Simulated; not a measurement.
Mt I, configuration [Rn] 5f14 6d5 7s2 7p2 (a chosen configuration; the ground configuration is not known).

Calculated with a radial shooting solver on a logarithmic mesh with Libxc functionals: Dirac Kohn-Sham, LDA (Slater exchange, Perdew-Zunger correlation), spin-unpolarised, spherical densities, point nucleus; open shells fill j = l - 1/2 first.

Energy parts (hartree):
| part | energy |
|---|---|
| total | -44045.9855 |
| kinetic | 62177.7843 |
| electron-nucleus | -121399.8132 |
| Hartree | 15821.2401 |
| exchange-correlation | -645.1967 |

Orbitals (lengths in bohr, moments of r in powers of bohr; <r^-3> diverges for s and p1/2; r(max) is where P^2 peaks):
orbital  occ.  eigenvalue (hartree)    r(max)  <r^-3>   <1/r>      <r>  small-component weight
1s1/2       2             -6571.142  0.005610       -   178.0  0.01027                1.94e-01
2s1/2       2             -1317.670   0.03631       -   47.09  0.04223                4.76e-02
2p1/2       2             -1275.508   0.02421       -   46.74  0.03316                4.77e-02
2p3/2       4             -932.7442   0.03573   66620   27.82  0.04606                3.66e-02
3s1/2       2             -349.9829    0.1043       -   16.52   0.1117                1.66e-02
3p1/2       2             -331.2371   0.09540       -   16.34   0.1038                1.66e-02
3p3/2       4             -248.8420    0.1178   17860   11.29   0.1268                1.33e-02
3d3/2       4             -222.0235   0.08923    3231   11.20   0.1082                1.32e-02
3d5/2       6             -207.5267   0.09478    2203   10.41   0.1145                1.25e-02
4s1/2       2             -98.26404    0.2311       -   7.018   0.2400                6.42e-03
4p1/2       2             -89.51376    0.2261       -   6.875   0.2363                6.31e-03
4p3/2       4             -66.29519    0.2675    5159   5.153   0.2788                5.03e-03
4d3/2       4             -53.37740    0.2535   909.0   4.987   0.2705                4.81e-03
4d5/2       6             -49.53999    0.2643   597.8   4.707   0.2820                4.54e-03
4f5/2       6             -32.54010    0.2167   161.1   4.491   0.2616                4.19e-03
4f7/2       8             -31.42418    0.2213   146.7   4.386   0.2670                4.08e-03
5s1/2       2             -24.76210    0.4623       -   3.226   0.4775                2.39e-03
5p1/2       2             -20.98326    0.4686       -   3.101   0.4877                2.27e-03
5p3/2       4             -14.46102    0.5477    1440   2.431   0.5732                1.76e-03
5d3/2       4              -9.16335    0.5690   226.1   2.223   0.6110                1.52e-03
5d5/2       6              -8.23229    0.5920   145.2   2.106   0.6375                1.41e-03
5f5/2       6              -2.08771    0.6497   27.16   1.701   0.7678                9.69e-04
5f7/2       8              -1.90672    0.6632   24.18   1.655   0.7873                9.28e-04
6s1/2       2              -4.31141    0.9311       -   1.399   0.9975                6.68e-04
6p1/2       2              -3.03126    0.9866       -   1.277    1.077                5.71e-04
6p3/2       4              -1.77884     1.187   257.4  0.9917    1.319                3.84e-04
6d3/2       4              -0.40958     1.463   23.28  0.7209    1.798                2.04e-04
6d5/2       1              -0.31837     1.554   13.72  0.6657    1.941                1.75e-04
7s1/2       2              -0.39739     2.202       -  0.5030    2.552                1.00e-04
7p1/2       2              -0.15966     2.655       -  0.3907    3.259                5.84e-05
7p3/2       0              -0.06822     3.553   15.93  0.2813    4.456                2.91e-05

The highest occupied level is 7p1/2 at -4.345 eV. Summed over all electrons, <r^2> = 91.06 bohr^2, which gives a Langevin (diamagnetic) susceptibility term of -72.1 x 10^-6 cm^3/mol. The density falls to 0.001 e/bohr^3 at r = 4.83 bohr.

Cost: the run behind this took 0.31 s (wall time) on one thread (processor not recorded).
